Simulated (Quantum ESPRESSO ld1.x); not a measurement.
Q: These are the eigenvalues of the occupied orbitals of an atom or ion with whole-number occupations (Ry). Method: Dirac Kohn-Sham, relativistic LDA (MacDonald-Vosko exchange, VWN5 correlation), spin-unpolarised, spherical densities, point nucleus; computed with ld1.x of Quantum ESPRESSO 7.5.

| orbital | eigenvalue |
|---|---|
| 1s1/2 | -10737.7095 |
| 2s1/2 | -2145.5257 |
| 2p1/2 | -2076.2438 |
| 2p3/2 | -1630.5903 |
| 3s1/2 | -614.6964 |
| 3p1/2 | -583.6750 |
| 3p3/2 | -477.9700 |
| 3d3/2 | -431.6242 |
| 3d5/2 | -411.3310 |
| 4s1/2 | -219.0221 |
| 4p1/2 | -204.7141 |
| 4p3/2 | -175.2583 |
| 4d3/2 | -153.3416 |
| 4d5/2 | -148.0449 |
| 4f5/2 | -119.1477 |
| 4f7/2 | -117.6226 |
| 5s1/2 | -102.7929 |
| 5p1/2 | -96.4985 |
| 5p3/2 | -86.9847 |

Which element is it, and in what charge state? The configuration may be excited. Open shells, if any, fill j = l - 1/2 first.

A: Z = 101, mendelevium, charge +34: Md34+ in [Kr] 4d10 4f14 5s2 5p5. The list shows which subshells hold electrons but not how many an open one holds; the 1s level, -5368.9 hartree, gives Z - s = 103.6 by -(Z - s)^2/2, which with screening and relativity narrows Z to a few neighbours, and the depths of the outer levels then fix element, charge and occupations together.

Run time: the run behind this took 0.78 s (wall time) on one thread of Intel Xeon at 2.6 GHz. The host was shared with other jobs, which can slow a run.
